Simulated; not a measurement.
Reactions of `CC(C)[NH][Ge]([Cl])([Cl])[Cl]`.

Computed with an electronic-structure code on PBE0-D4/def2-TZVP structures; ΔE is electronic, products minus reactants. CCSD(T)/CBS is the MP2 limit (def2-TZVPP, def2-QZVPP) plus CCSD(T) − MP2 in def2-TZVPP, frozen cores. This one scheme is used for every species, atoms too. For atomizations the MP2-based limit and the directly extrapolated one differ by several kJ/mol either way, and by 10 to 25 for some Ge, Se and Sn compounds, so smaller differences from it don't rank the levels. Functionals use def2-TZVPP. No spin–orbit coupling; open shells (•) take unrestricted orbitals. Spin–orbit coupling would lower the free atoms: a little for C, Cl; clearly for Ge. Bonds to Br, Ga, Ge, Se are less sure, by a few kJ/mol each and by 10 to 20 or more in all where they break to atoms, as the def2 sets lack core-valence functions. Scalar relativity is left out up to krypton. One conformer a species, not always the lowest.

```tsv
reaction	CCSD(T)/CBS(def2) (kcal/mol)
`CC(C)[NH][Ge]([Cl])([Cl])[Cl]` → 3 C• + 3 Cl• + Ge• + 8 H• + N•	?
`CC(C)[NH][Ge]([Cl])([Cl])[Cl]` + NH₃ → `[NH2][Ge]([Cl])([Cl])[Cl]` + `CC(C)N`	2.6
`CC(C)[NH][Ge]([Cl])([Cl])[Cl]` + H₂ → `[Cl][GeH]([Cl])[Cl]` + `CC(C)N`	2.5
`CC(C)[NH][Ge]([Cl])([Cl])[Cl]` + `CCNC` → `CC[N](C)[Ge]([Cl])([Cl])[Cl]` + `CC(C)N`	?
`CC(C)[NH][Ge]([Cl])([Cl])[Cl]` + `[OH][Ga]([Br])[O][SiH3]` → `CC(C)[O][Ga]([Br])[O][SiH3]` + `[NH2][Ge]([Cl])([Cl])[Cl]`	3.2
`CC(C)[NH][Ge]([Cl])([Cl])[Cl]` + H₂Se → `[Cl][Ge]([Cl])([Cl])[SeH]` + `CC(C)N`	-7.0
`CC(C)[NH][Ge]([Cl])([Cl])[Cl]` + HBr → `[Cl][Ge]([Cl])([Cl])[Br]` + `CC(C)N`	-9.5
`CC(C)[NH][Ge]([Cl])([Cl])[Cl]` + `CC(C)N` → `CC(C)[NH][Ge]([Cl])([Cl])[NH]C(C)C` + HCl	7.9
`CC(C)[NH][Ge]([Cl])([Cl])[Cl]` + HCl → `[Cl][Ge]([Cl])([Cl])[Cl]` + `CC(C)N`	-7.3
`CC(C)[NH][Ge]([Cl])([Cl])[Cl]` + `O[SiH](F)F` → `CC(C)O[SiH](F)F` + `[NH2][Ge]([Cl])([Cl])[Cl]`	?
```

Fill in the missing values. (An estimate is asked.)

Computed: `CC(C)[NH][Ge]([Cl])([Cl])[Cl]` → 3 C• + 3 Cl• + Ge• + 8 H• + N•: +1396.3 kcal/mol; `CC(C)[NH][Ge]([Cl])([Cl])[Cl]` + `CCNC` → `CC[N](C)[Ge]([Cl])([Cl])[Cl]` + `CC(C)N`: +0.1 kcal/mol; `CC(C)[NH][Ge]([Cl])([Cl])[Cl]` + `O[SiH](F)F` → `CC(C)O[SiH](F)F` + `[NH2][Ge]([Cl])([Cl])[Cl]`: +4.4 kcal/mol.

Largest T1 diagnostic: 0.012, for `[OH][Ga]([Br])[O][SiH3]`.

Wall-clock times of runs on species here (2 to 27 atoms): PBE0-D4/def2-TZVPP single point (19 runs), 0.05 to 8.5 s each on 2 to 11 threads, plus one NVIDIA H100 GPU for 5 of the runs; MP2/def2-QZVPP single point (14 runs), 3.9 to 29 s each on 2 to 11 threads, plus one NVIDIA H100 GPU for 6 of the runs; PBE0-D4/def2-TZVP relaxation (19 runs), 0.15 to 70 s each on 2 to 11 threads, plus one NVIDIA H100 GPU for 6 of the runs; PBE0-D4/def2-TZVP vibrational analysis (16 runs), 0.15 s to 6.7 min each on 2 to 5 threads, plus one NVIDIA H100 GPU for 3 of the runs. They ran on various AMD EPYC, Arm Neoverse and Intel Xeon processors (where recorded). Some hosts and some GPUs were shared, so the times are rough. The program was a development build.
